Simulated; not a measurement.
The oxygen ion O3+, configuration [He] 2s2 2p1 (the NIST ground configuration).

Calculated with a radial shooting solver on a logarithmic mesh with Libxc functionals: scalar-relativistic Kohn-Sham, PBEsol, spin-polarised, spherical densities, finite nucleus; open shells are filled with parallel spins first; Fermi nuclear charge, rms radius 2.6991 fm.

Energy parts (hartree):
| part | energy |
|---|---|
| total | -70.97218 |
| kinetic | 70.93510 |
| electron-nucleus | -157.13273 |
| Hartree | 21.66851 |
| exchange-correlation | -6.44306 |

Orbitals (lengths in bohr, moments of r in powers of bohr):
orbital  occ.  eigenvalue (hartree)  <1/r>    <r^2>
1s up       1             -21.50387  7.625  0.05382
1s down     1             -21.46188  7.637  0.05356
2s up       1              -2.95753  1.496    1.117
2s down     1              -2.85072  1.475    1.146
2p up       1              -2.42952  1.410    1.024
2p down     0              -2.31483  1.390    1.065

The highest occupied level is 2p up at -66.111 eV. The spin density at the nucleus is -0.0613 e/bohr^3 (1s -0.4400, 2s 0.3787). Summed over all electrons, <r^2> = 3.394 bohr^2, which gives a Langevin (diamagnetic) susceptibility term of -2.69 x 10^-6 cm^3/mol. Spin moment in Bohr magnetons: 1. For comparison, the ionisation energy in NIST's Atomic Spectra Database is 77.414 eV (measured). In exact Kohn-Sham theory the highest level is minus the ionisation energy, but local and semilocal functionals leave it too shallow, through self-interaction and a potential that decays too fast; potentials with the right tail come closer.

Run time: the run behind this took 0.09 s of wall time on one thread of Arm Neoverse N1. The host was shared with other jobs.
